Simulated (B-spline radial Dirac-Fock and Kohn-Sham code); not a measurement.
Photoelectron lines of Es⁴⁺ at 4370 eV

System: the Es⁴⁺ ion, configuration [Rn] 5f9.

The computed values come from a B-spline atomic structure program: the independent-particle Dirac-Slater model, thresholds from Dirac-Fock. The asymmetry parameter β is from the dipole term alone. Kinetic energies are from the vacuum level. Open shells are spread statistically over j, without multiplet splitting.

```
  subshell  electrons  binding (eV)  kinetic (eV)  σ (kb)     β
   N1 (4s)          2        1945.8        2424.2    6.99  1.59
N2 (4p1/2)          2        1750.6        2619.4    8.55  1.56
N3 (4p3/2)          4        1397.1        2972.9    24.3  1.51
N4 (4d3/2)          4        1090.2        3279.8    28.1  1.30
N5 (4d5/2)          6        1027.1        3342.9    38.4  1.37
N6 (4f5/2)          6         621.3        3748.7    16.8  1.08
N7 (4f7/2)          8         604.4        3765.6    20.7  1.05
   O1 (5s)          2         495.5        3874.5    2.18  1.64
O2 (5p1/2)          2         413.7        3956.3    2.52  1.69
O3 (5p3/2)          4         324.4        4045.6    6.33  1.61
O4 (5d3/2)          4         202.2        4167.8    5.87  1.40
O5 (5d5/2)          6         188.7        4181.3    7.87  1.42
O6 (5f5/2)       3.86         56.95        4313.0    1.36  1.09
O7 (5f7/2)       5.14         54.93        4315.1    1.65  1.06
   P1 (6s)          2         112.6        4257.4   0.487  1.65
P2 (6p1/2)          2         84.90        4285.1   0.490  1.71
P3 (6p3/2)          4         68.29        4301.7    1.11  1.63
```

Branching ratios of the spin-orbit partners (statistical value in brackets): 4p 2.84 (2.00), 4d 1.37 (1.50), 4f 1.23 (1.33), 5p 2.51 (2.00), 5d 1.34 (1.50), 5f 1.21 (1.33), 6p 2.26 (2.00).

Run: 5.1 s of CPU time on 1 thread of AMD EPYC 7R43 64-Core Processor (shared host), peak memory 0.46 GiB.
